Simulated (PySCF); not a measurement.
Someone meant to run PySCF with B3LYP/6-31G*, IEF-PCM(water) on H6GeSi, triplet, at the geometry of the source list (a higher spin typed on purpose: for a closed-shell molecule this is an excited state).

Input for PySCF:
```python
from pyscf import gto, scf, dft, solvent

mol = gto.M(
    atom='''
Si   -1.209200    0.123700    0.017900
Ge    1.109300   -0.111600   -0.015500
H    -1.791100   -0.706700    1.072800
H    -1.579800    1.517800    0.265200
H    -1.781000   -0.289200   -1.264500
H     1.612900   -1.428100   -0.529700
H     1.848200    0.882800   -0.862400
H     1.790700    0.011300    1.316200
''',
    basis='6-31g*',
    charge=0,
    spin=2,
    verbose=4,
)

mf = dft.UKS(mol)
mf.xc = 'b3lyp'
mf = mf.PCM()
mf.with_solvent.method = 'IEF-PCM'
mf.with_solvent.eps = 1.78
mf.kernel()
```

The log (banner, timings and long lists left out):

```
PySCF version 2.14.0

[INPUT] verbose = 4
[INPUT] num. atoms = 8
[INPUT] num. electrons = 52
[INPUT] charge = 0
[INPUT] spin (= nelec alpha-beta = 2S) = 2
[INPUT] symmetry False subgroup None
[INPUT] Mole.unit = angstrom
[INPUT] Symbol           X                Y                Z      unit          X                Y                Z       unit  Magmom
[...]
nuclear repulsion = 176.209958270367
number of shells = 32
number of NR pGTOs = 170
number of NR cGTOs = 62
basis = 6-31g*
ecp = {}

******** <class 'pyscf.solvent._attach_solvent.PCMUKS'> ********
method = PCMUKS
initial guess = minao
damping factor = 0
level_shift factor = 0
DIIS = <class 'pyscf.scf.diis.CDIIS'>
diis_start_cycle = 1
diis_space = 8
diis_damp = 0
SCF conv_tol = 1e-09
SCF conv_tol_grad = None
SCF max_cycles = 50
direct_scf = True
direct_scf_tol = 1e-13
number electrons alpha = 27  beta = 25
XC library pyscf.dft.libxc version 7.1.2
    S. Lehtola, C. Steigemann, M. J. T. Oliveira, and M. A. L. Marques,  SoftwareX 7, 1–5 (2018)
XC functionals = b3lyp
    P. J. Stephens, F. J. Devlin, C. F. Chabalowski, and M. J. Frisch,  J. Phys. Chem. 98, 11623 (1994)
radial grids:
    Treutler-Ahlrichs [JCP 102, 346 (1995); DOI:10.1063/1.469408] (M4) radial grids

becke partition: Becke, JCP 88, 2547 (1988); DOI:10.1063/1.454033
pruning grids: <function nwchem_prune>
grids dens level: 3
symmetrized grids: False
atomic radii adjust function: <function treutler_atomic_radii_adjust>
small_rho_cutoff = 0
******** <class 'pyscf.solvent.pcm.PCM'> (In testing) ********

WARN: PCM is an experimental feature. It is still in testing.
Features and APIs may be changed in the future.

lebedev_order = 29 (302 grids per sphere)
eps = 1.78
frozen = False
Set gradient conv threshold to 3.16228e-05
tot grids = 98672
PCM E_diel = -0.000173085001372164
Solvent Energy = -0.000173085001372164
init E= -2369.09953732229

PCM E_diel = -0.00218611221387095
Solvent Energy = -0.00218611221387095
cycle= 1 E= -2369.5611811083  delta_E= -0.462  |g|= 0.277  |ddm|= 6.22

PCM E_diel = -0.000475597287233635
Solvent Energy = -0.000475597287233635
cycle= 2 E= -2369.55467272902  delta_E= 0.00651  |g|= 0.323  |ddm|= 1.77

PCM E_diel = -0.00114673957559925
Solvent Energy = -0.00114673957559925
cycle= 3 E= -2369.58335016756  delta_E= -0.0287  |g|= 0.00932  |ddm|= 0.952

PCM E_diel = -0.00112224929540012
Solvent Energy = -0.00112224929540012
cycle= 4 E= -2369.58342559244  delta_E= -7.54e-05  |g|= 0.00205  |ddm|= 0.0881

PCM E_diel = -0.00112023743567242
Solvent Energy = -0.00112023743567242
cycle= 5 E= -2369.58343006801  delta_E= -4.48e-06  |g|= 0.000472  |ddm|= 0.0101

PCM E_diel = -0.00112253316817988
Solvent Energy = -0.00112253316817988
cycle= 6 E= -2369.58343050181  delta_E= -4.34e-07  |g|= 0.000217  |ddm|= 0.00284

PCM E_diel = -0.00112011087480062
Solvent Energy = -0.00112011087480062
cycle= 7 E= -2369.58343056305  delta_E= -6.12e-08  |g|= 9.93e-05  |ddm|= 0.00248

PCM E_diel = -0.00112070437423504
Solvent Energy = -0.00112070437423504
cycle= 8 E= -2369.58343057852  delta_E= -1.55e-08  |g|= 2.2e-05  |ddm|= 0.00128

PCM E_diel = -0.00112070561967647
Solvent Energy = -0.00112070561967647
cycle= 9 E= -2369.58343058163  delta_E= -3.11e-09  |g|= 1.22e-05  |ddm|= 0.00073

PCM E_diel = -0.00112073496986843
Solvent Energy = -0.00112073496986843
cycle= 10 E= -2369.58343058482  delta_E= -3.19e-09  |g|= 1.24e-05  |ddm|= 0.000915

PCM E_diel = -0.00112074210832043
Solvent Energy = -0.00112074210832043
cycle= 11 E= -2369.58343058778  delta_E= -2.96e-09  |g|= 1.06e-05  |ddm|= 0.000913

PCM E_diel = -0.0011207907097704
Solvent Energy = -0.0011207907097704
cycle= 12 E= -2369.5834305982  delta_E= -1.04e-08  |g|= 6.11e-06  |ddm|= 0.00437

PCM E_diel = -0.00112081542602202
Solvent Energy = -0.00112081542602202
cycle= 13 E= -2369.58343060207  delta_E= -3.87e-09  |g|= 2.71e-06  |ddm|= 0.0035

PCM E_diel = -0.00112082334968563
Solvent Energy = -0.00112082334968563
cycle= 14 E= -2369.58343060251  delta_E= -4.4e-10  |g|= 1.24e-06  |ddm|= 0.00136

PCM E_diel = -0.00112082571268411
Solvent Energy = -0.00112082571268411
Extra cycle  E= -2369.58343060251  delta_E= 1.36e-12  |g|= 6.51e-07  |ddm|= 1.33e-05
converged SCF energy = -2369.58343060251  <S^2> = 2.0022902  2S+1 = 3.0015264
```

### Question
Diagnose this run.

### Answer
The optical dielectric constant of water was typed for the static one. The run ends without an error, but with the wrong result: -2369.58343 Eh against -2369.58596 Eh for the correct input (1.59 kcal/mol). Mend: 78.3553.
```diff
 mf.with_solvent.method = 'IEF-PCM'
-mf.with_solvent.eps = 1.78
+mf.with_solvent.eps = 78.3553
 mf.kernel()
```
